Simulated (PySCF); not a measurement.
Ligands exchanged one at a time, In F-N(CH3)2. Gas-phase values, no solvent. One relaxed conformer stands for each flexible species; it need not be the lowest. Strings in code marks are SMILES.

The HOMO–LUMO gap from two functionals at the same geometries (CAM-B3LYP-D3(BJ)/def2-SVP), both in PySCF: PBE-D3(BJ)/def2-TZVP and TPSSh-D3(BJ)/def2-TZVP. 

| species | PBE-D3(BJ)/def2-TZVP (eV) | TPSSh-D3(BJ)/def2-TZVP (eV) |
|---|---|---|
| 0 of 3 F replaced by N(CH3)2 (`[F][In]([F])[F]`) | 4.74 | 6.17 |
| 1 of 3 F replaced by N(CH3)2 (`C[N](C)[In]([F])[F]` (C–N–In–F torsion 180°)) | 2.34 | 3.45 |
| 2 of 3 F replaced by N(CH3)2 | 2.55 | 3.66 |
| 3 of 3 F replaced by N(CH3)2 (`C[N](C)[In]([N](C)C)[N](C)C`) | 2.82 | 3.93 |

Over these rows, drawn at random from the members with no instability flagged (it was tested for open shells, ions and some series alone), PBE minus TPSSh-D3(BJ): mean -1.19 eV, from -1.43 eV to -1.11 eV.
